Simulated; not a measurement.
**A barrier at the coupled-cluster level**

Start structure (CH₅BFNO, singlet), relaxed at PBE0-D4/def2-TZVP:

```
atom    x (Å)    y (Å)    z (Å)
  B1  -0.3877  -0.2796   1.0521
  N2   0.4007   0.0609  -0.0601
  C3  -0.0944   0.2986  -1.3962
  O4   0.0828  -0.5038   2.3147
  H5   1.0310  -0.4123   2.4099
  F6  -1.7113  -0.4023   0.8961
  H7   1.3963   0.1565   0.0421
  H8   0.3314  -0.4049  -2.1186
  H9   0.1272   1.3149  -1.7370
 H10  -1.1761   0.1718  -1.4030
```

The step: CH₅BFNO ([CH3][NH][B]([OH])[F]) → CH₅N ([CH3][NH2]) + BOF (still joined by a long B–N bond); bonds formed: N2–H5; bonds broken: O4–H5; bonds weakened to dative contacts: B1–N2. Basis: def2-TZVPP and def2-QZVPP; cores frozen in the correlated methods. Extrapolation: Hartree–Fock as exp(−7.88 √X), correlation as X^−2.97. Energies below are by CCSD(T) at an estimated basis limit (MP2 extrapolated from triple and quadruple zeta, plus CCSD(T) − MP2 in triple zeta).

Q: What are the electronic barrier and the energy of the step, from the start structure to the end structure? (An estimate is asked for; the value comes from the calculation.)

A: Computed: Barrier 2.122 eV; step energy 1.219 eV (uphill); reverse barrier, their difference, 0.903 eV. Barrier and step energy count from the start structure, the reverse barrier from the end structure.

The saddle point: One imaginary mode of 1570i cm⁻¹.
```tsv
pair	start (Å)	saddle (Å)	end (Å)
N2–H5	2.59	1.26	1.02
B1–N2	1.41	1.56	1.64
O4–H5	0.96	1.33	2.45
```

Zero-point energy (harmonic, PBE0-D4): ZPE is 2.106 eV at the start and 1.994 eV at the saddle, so the barrier goes from 2.122 to 2.011 eV.

First-order rate constant out of the start structure at 898 K by transition-state theory, with harmonic vibrational free energies alone and no tunnelling: ΔA‡ = 2.094 eV, so k = (kB T/h) exp(−ΔA‡/kB T) ≈ 10^2 s⁻¹ (an order of magnitude at best: rotation, the number of equivalent paths and anharmonicity are left out).

T1 diagnostic: at most 0.014.

Labels in which every atom is bracketed show which atoms are joined, not bond orders.

For scale, one of the runs: CCSD(T)/def2-TZVPP, 225 basis functions, launched by `dft run in.yaml --threads 4 --pin off --events-out ev --progress --plain --max-ram 9574MiB`. Time: 2.8 min of wall clock on 4 CPU threads of an Arm Neoverse N1; the host was shared. Peak host memory: 4 GiB.
